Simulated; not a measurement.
Reactions of CH3ISSi, SMILES `I[SiH]1CS1`.

Computed with an electronic-structure code on PBE0-D4/def2-TZVP structures; ΔE is electronic, products minus reactants. CCSD(T)/CBS adds triple-zeta CCSD(T) − MP2 to the extrapolated MP2 energy (def2 sets, frozen cores). This one scheme is used for every species, atoms too. DFT in def2-TZVPP. Open shells (•) are unrestricted, without spin–orbit coupling. Spin–orbit coupling would lower the free atoms: a little for C, S, Si; strongly for I. Elements past krypton have def2 core potentials. For I, Se, Sn outer-core shells are correlated without core-valence functions, so the limit isn't a true one: a few kJ/mol of doubt a bond, and 10 to 20 or more in all where bonds break to atoms. Scalar relativity is left out up to krypton. One conformer a species, not always the lowest.

```tsv
reaction	r2SCAN-D4 (kcal/mol)	B2PLYP (kcal/mol)	MP2/CBS(def2) (kcal/mol)	CCSD(T)/CBS(def2) (kcal/mol)
`I[SiH]1CS1` + CH₄ → `C1[SiH2]S1` + `CI`	34.8	32.8	35.9	33.5
`I[SiH]1CS1` + HCl → `Cl[SiH]1CS1` + HI	-2.6	-2.9	0.1	-1.2
`I[SiH]1CS1` → C• + 3 H• + I• + S• + Si•	549.1	533.5	560.4	546.5
`I[SiH]1CS1` + H₂Se → `[SeH][SiH]1CS1` + HI	4.6	4.7	6.0	5.1
`I[SiH]1CS1` + NH₃ → `N[SiH]1CS1` + HI	6.7	5.6	9.5	7.4
`I[SiH]1CS1` + PH₃ → `P[SiH]1CS1` + HI	14.2	14.9	17.3	15.4
`I[SiH]1CS1` + H–F → `F[SiH]1CS1` + HI	-11.6	-12.8	-6.4	-9.3
`I[SiH]1CS1` + `N#[C][AlH][OH]` → `N#C[SiH]1CS1` + `[OH][AlH][I]`	-8.9	-8.4	-7.5	-7.7
`I[SiH]1CS1` + H₂ → `C1[SiH2]S1` + HI	17.2	14.8	21.0	17.1
`I[SiH]1CS1` + `[SiH3][SnH]1[CH2][CH2]1` → `[SiH3][SiH]1CS1` + `[I][SnH]1[CH2][CH2]1`	-9.9	-11.5	-9.3	-10.8
```

Largest T1 diagnostic: 0.016, for `[SiH3][SnH]1[CH2][CH2]1`.

Wall-clock times of runs on species here (2 to 12 atoms): PBE0-D4/def2-TZVPP single point (22 runs), 0.05 to 8.5 s each; r2SCAN-D4/def2-TZVPP single point (22 runs), 0.2 to 14 s each; PBE0-D4/def2-TZVP relaxation (22 runs), 0.15 to 62 s each; CCSD(T)/def2-TZVPP single point (22 runs), 0.1 s to 4.4 min each; PBE0-D4/def2-TZVP vibrational analysis (21 runs), 0.15 s to 4.6 min each. They ran on 2 to 4 threads of various AMD EPYC, Arm Neoverse and Intel Xeon processors (where recorded). Some hosts were shared, and the program was a development build.
